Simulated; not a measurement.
All-electron atom: Po+ in [Xe] 4f14 5d8 6s2 6p5 (not the ground configuration). All-electron calculation, Dirac Kohn-Sham, PBE, spin-unpolarised, spherical densities, point nucleus; open shells fill j = l - 1/2 first. Program: a radial shooting solver on a logarithmic mesh with Libxc functionals.

Spin-orbit splittings of the eigenvalues, e(l+1/2) - e(l-1/2), with zeta = 2 splitting/(2l+1) and mean radii in bohr:

shell  occ.  splitting (eV)  zeta (eV)  <r> j=l-1/2  <r> j=l+1/2
2p        6            2457       1638      0.05291      0.06208
3p        6           552.1      368.1       0.1587       0.1754
3d       10           116.5      46.62       0.1521       0.1571
4p        6           137.0      91.33       0.3703       0.4052
4d       10           25.56      10.22       0.4078       0.4188
4f       14           5.987      1.711       0.4256       0.4316
5p        6           27.75      18.50       0.8527       0.9361
5d        8           3.724      1.490        1.114        1.149
6p        5           3.503      2.335        2.238        2.511

Time and hardware: the calculation behind this took 0.25 s (wall time) on one thread (processor not recorded).
